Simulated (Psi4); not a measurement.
The Psi4 input:
```
memory 2 GB

molecule {
-1 1
O     1.09123314   -0.17224967   -0.06173669
N     0.12895534    0.51895611   -0.00201579
O    -1.00853066   -0.18318780   -0.10949194
}

set {
  basis sto-3g
}

optimize('b3lyp')
print_variables()
```

Task: Give the number of basis functions at the level B3LYP/STO-3G run with Psi4.

Result: 15

Task: Estimate the nuclear repulsion energy at the geometry that B3LYP/STO-3G reaches at the end of the optimisation.

Result: 58.7862 Eh

Task: What total energy at the end of the optimisation does B3LYP/STO-3G give?

Result: -202.158503 Ha

A gas-phase anion may not be bound at this level; its values then depend on the basis.
